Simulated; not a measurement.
A set of 12 reactions (group exchange), with CCSD(T)/CBS values in kJ/mol:

```tsv
reaction	ΔE
`C=[C](F)[InH2]` + `C[SiH2]C=O` → `O=C[SiH2][CH2][InH2]` + `C=CF`	-9.4
`N[SiH2]C[SeH]` + `[F][GeH]([F])[F]` → `[F][Ge]([F])([F])[SeH]` + `C[SiH2]N`	-94.4
`C#CF` + `BF` → `C#CBF` + H–F	-197.4
`N=C[SiH2][SeH]` + `CC[SiH3]` → `CC[SiH2][SeH]` + `N=C[SiH3]`	-1.2
`C[SiH](F)[SiH2]S` + `N[SiH3]` → `C[SiH](F)[SiH2]N` + `[SiH3]S`	6.8
`OB(Cl)C[SiH3]` + `[SH][GaH2]` → `[SiH3][CH2][GaH][SH]` + `OBCl`	8.5
`NBCBr` + `CCN` → `NBCCN` + `CBr`	18.8
`C=CCl` + `[AlH3]` → `C=[CH][AlH2]` + HCl	-67.4
`NCN` + `BC` → `CBCN` + NH₃	-63.2
`CCCO[SiH3]` + `OB([SiH3])OCF` → `OB([SiH3])O[SiH3]` + `CCCOCF`	-26.0
`CB(F)C(N)F` + BH₃ → `BB(C)F` + `NCF`	7.2
`CNBOCF` + `C=C(O)[SiH3]` → `CNB[SiH3]` + `C=C(O)OCF`	156.9
```

Gas-phase electronic energies from the program, PBE0-D4/def2-TZVP geometries. CBS: MP2 limit from def2 TZ/QZ plus the TZ coupled-cluster correction, frozen cores. This one scheme is used for every species. Functionals use def2-TZVPP. B3LYP here is the variant with VWN-RPA as its local correlation; programs differ in this. Elements past krypton have def2 core potentials. For Br, Ga, Ge, In, Se outer-core shells are correlated without core-valence functions, which leaves a few kJ/mol of doubt a bond. Scalar relativity is left out up to krypton. Each species was taken in one conformer, which may not be the lowest.

Task: Give the mean, mean absolute and largest difference (level minus CCSD(T)/CBS, kJ/mol) for: PBE-D4, r2SCAN-D4, PBE0-D4, ωB97X-V, ωB97M-V, B2PLYP, r2SCAN, B3LYP, HF/def2-TZVPP, CCSD(T)/def2-TZVPP, MP2/def2-QZVPP, SCS-MP2/def2-QZVPP, HF/CBS(def2), MP2/CBS(def2). (Estimate.)

Result: The calculation gave: 
```csv
level,mean,mean absolute,largest
PBE-D4,1.0,6.5,19.0
r2SCAN-D4,1.0,5.0,12.2
PBE0-D4,0.5,5.3,-16.6
ωB97X-V,2.9,5.5,22.1
ωB97M-V,2.6,4.0,15.8
B2PLYP,1.9,3.6,11.1
r2SCAN,1.1,5.2,12.8
B3LYP,2.5,6.4,19.2
HF/def2-TZVPP,3.8,6.2,19.4
CCSD(T)/def2-TZVPP,0.9,2.1,6.1
MP2/def2-QZVPP,-0.1,2.0,-6.3
SCS-MP2/def2-QZVPP,1.4,1.8,5.2
HF/CBS(def2),3.8,6.3,19.3
MP2/CBS(def2),-0.5,2.4,-8.9
```

The largest T1 diagnostic in the set is 0.015, for `O=C[SiH2][CH2][InH2]` (customary mark 0.02).

CCSD(T)/CBS is a level of theory with its own doubt, and the functionals carry their triple-zeta basis error, so these figures describe this set and don't rank the functionals.

Wall-clock times of runs on species here (2 to 15 atoms): PBE-D4/def2-TZVPP single point (48 runs), 0.2 to 4.1 s each on 2 to 4 threads, plus one NVIDIA H100 GPU for 2 of the runs; B97M-V/def2-TZVPP single point (34 runs), 0.45 to 15 s each on 2 to 4 threads; PBE0-D4/def2-TZVP relaxation (48 runs), 0.65 s to 1.9 min each on 2 to 4 threads, plus one NVIDIA H100 GPU for 2 of the runs; PBE0-D4/def2-TZVP vibrational analysis (34 runs), 1.2 s to 3.5 min each on 2 to 4 threads. They ran on various AMD EPYC, Arm Neoverse and Intel Xeon processors (where recorded). Some hosts and some GPUs were shared with other jobs. The program was a development build.
